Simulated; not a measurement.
Polarisability of the xenon ion Xe6+, [Kr] 4d10 5s2, at imaginary frequency. All-electron calculation, scalar-relativistic Kohn-Sham, LDA (Slater exchange, Perdew-Wang correlation), spin-polarised, spherical densities, finite nucleus; Fermi nuclear charge, rms radius 4.7859 fm. Program: a radial shooting solver on a logarithmic mesh with Libxc functionals. Response by self-consistent Sternheimer equations with the Hartree and adiabatic LDA kernel, the relativistic mass of each level held fixed and spin-orbit coupling left out.

w (hartree)  alpha1(iw) (bohr^3)  alpha2(iw) (bohr^5)
0.00266                    4.502                7.238
0.0143                     4.500                7.238
0.0360                     4.492                7.234
0.0697                     4.464                7.221
0.118                      4.395                7.190
0.186                      4.248                7.119
0.280                      3.972                6.973
0.413                      3.520                6.687
0.605                      2.895                6.159
0.892                      2.194                5.269
1.35                       1.555                3.986
2.12                       1.039                2.538
3.59                      0.6095                1.325
6.94                      0.2591               0.5286
17.5                     0.06258               0.1148

Static values: alpha1 = 4.502 bohr^3 (0.6671 angstrom^3; uncoupled 8.082), alpha2 = 7.238 bohr^5, alpha3 = 24.13 bohr^7. C6 = 14.74, C8 = 148.0, triple-dipole C9 = 44.16 atomic units. One-pole (London) frequency 4 C6 / (3 alpha1^2) = 0.970 hartree, against 3.189 for minus the highest occupied eigenvalue.

The run behind this took 1.2 s of wall time on one thread (processor not recorded).
